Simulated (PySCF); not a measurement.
# Dipole moment and polarisability of Cu(CNMe)Cl

Compound: Cu(CNMe)Cl, C₂H₃ClCuN (singlet state).
Geometry (PBE0-D3(BJ)/def2-SVP, Å), atoms numbered from 1 in this order:
```
atom  x, y, z in Å
Cu1    0.022    0.001   -2.688
C2     0.024   -0.013   -0.864
N3     0.020   -0.016    0.302
C4     0.015   -0.018    1.708
H5     0.291    0.977    2.084
H6     0.736   -0.759    2.083
H7    -0.988   -0.276    2.078
Cl8    0.019    0.018   -4.787
```

Level: wB97X-D/def2-SVPD (PySCF), static field, nuclei fixed, core orbitals frozen in the response. The polarisability tensor in these axes (au):

```
x    51.37   0.00  -0.05
y     0.00  51.37  -0.32
z    -0.05  -0.32 108.33
```

Diagonalise the tensor; give its mean and Δα, where Δα² is half the sum of the squared differences of the eigenvalues.

Principal values 51.37, 51.37 and 108.33 au; mean 70.35 au = 10.43 Å³ = 11.60 × 10⁻⁴⁰ C²·m²/J; Δα = 56.96 au (81 % of the mean).

What is the dipole moment, and where does it point?

(0.00, -0.06, 10.75) D, 10.75 D in size, pointing from the negative to the positive side. Measured along this direction, the outermost atoms are Cl8 at the negative end and H6, H7 and H5 at the positive end.

What are the principal values of the traceless quadrupole moment, Θ = ½Σq(3rr − r²1), about the centre of nuclear charge?

-3.78, -3.78, 7.56 D·Å. The values depend on the origin, since the dipole doesn't vanish. The electronic extent ⟨r²⟩ about the same centre is 1252 bohr², a root-mean-square distance of 2.27 Å for the 68 electrons.

How large is μ²/3kT at 273 K beside α?

In Gaussian units μ²/3kT = 1021.46 Å³ against 10.43 Å³, a ratio of 97.98; the Debye molar polarisation (4π/3)N_A(α + μ²/3kT) is 2603.0 cm³/mol, leaving out the vibrational part.

Find the Langevin capture rate constant for H3O+ (19.018 u) meeting this molecule (138.925 u), k = 2.342 × 10⁻⁹ cm³/s × √(α in Å³ / reduced mass in u).

The reduced mass is 16.73 u, so k = 1.85 × 10⁻⁹ cm³/s. The formula leaves out the permanent dipole, which adds to the capture rate.

In TDDFT the mean static polarisability is Σ f/ω² over all singlet excitations (ω in hartree). How much of it do the 15 lowest give? Their energies (eV) and oscillator strengths: 4.85, 0.0000; 4.89, 0.0335; 4.89, 0.0336; 4.93, 0.0000; 4.93, 0.0001; 5.39, 0.0000; 5.39, 0.0000; 5.58, 0.0059; 5.58, 0.0059; 5.73, 0.3696; 6.41, 0.0584; 6.41, 0.0585; 6.46, 0.0000; 6.52, 0.0001; 6.52, 0.0001.

They add up to 12.81 au, 18.2 % of the 70.35 au; the largest single term is 8.34 au, from the state at 5.73 eV. Terms in order: 0.00, 1.04, 1.04, 0.00, 0.00, 0.00, 0.00, 0.14, 0.14, 8.34, 1.05, 1.06, 0.00, 0.00, 0.00 au. Higher excitations give the rest. The strengths listed sum to 0.566.

Geometry: PBE0-D3(BJ)/def2-SVP; no solvent, vibrations or thermal averaging.

The TDDFT wB97X-D/def2-SVPD run behind this (8 atoms in its input) took 25 s on one thread of Arm Neoverse V2, with a peak memory of 0.7 GiB. The host was shared with other jobs, which can slow a run.
